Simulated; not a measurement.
One change: `C[N]([SiH3])[InH2]` becomes `C[N]([SiH3])[GaH2]`.

PBE0-D4/def2-TZVP geometries, multiplicity 1.

Elements past krypton have def2 core potentials. Scalar relativity is left out up to krypton.

| property | `C[N]([SiH3])[InH2]` |
| --- | --- |
| HOMO energy (PBE/def2-TZVPP) / eV | -5.56 |
| HOMO energy (B3LYP/def2-TZVPP) / eV | -6.54 |
| HOMO–LUMO gap (PBE0/def2-TZVPP) / eV | 5.27 |
| HOMO–LUMO gap (B3LYP/def2-TZVPP) / eV | 4.82 |
| LUMO energy (PBE/def2-TZVPP) / eV | -2.15 |
| HOMO–LUMO gap (ωB97M-V/def2-TZVPP) / eV | 8.92 |

**Question.** Give the same properties after the change, and the shifts. (Estimate.)

**Answer.** The calculation gave: 
```tsv
property	`C[N]([SiH3])[GaH2]`	shift
HOMO energy (PBE/def2-TZVPP) / eV	-5.90	-0.34
HOMO energy (B3LYP/def2-TZVPP) / eV	-6.89	-0.35
HOMO–LUMO gap (PBE0/def2-TZVPP) / eV	5.99	0.72
HOMO–LUMO gap (B3LYP/def2-TZVPP) / eV	5.53	0.71
LUMO energy (PBE/def2-TZVPP) / eV	-1.87	0.28
HOMO–LUMO gap (ωB97M-V/def2-TZVPP) / eV	9.91	0.99
```

With PBE0 the HOMO falls by 0.35 eV and the LUMO rises by 0.36 eV, so the gap widens by about 0.71 eV. PBE moves the HOMO by -0.34 eV and ωB97M-V by -0.37 eV.

Positive LUMOs are unbound, so they and the gaps depend on the basis.

B3LYP here is the variant with VWN-RPA as its local correlation; programs differ in this.

Wall times of runs on species here (12 atoms): PBE0-D4/def2-TZVPP single point (2 runs), 4.2 to 4.3 s each; B97M-V/def2-TZVPP single point (2 runs), 11 to 14 s each; PBE0-D4/def2-TZVP relaxation (2 runs), 30 to 38 s each; PBE0-D4/def2-TZVP vibrational analysis (2 runs), 2.7 to 4 min each. They ran on 4 threads of Arm Neoverse V1 or Arm Neoverse V2. The hosts were shared, and the program was a development build.
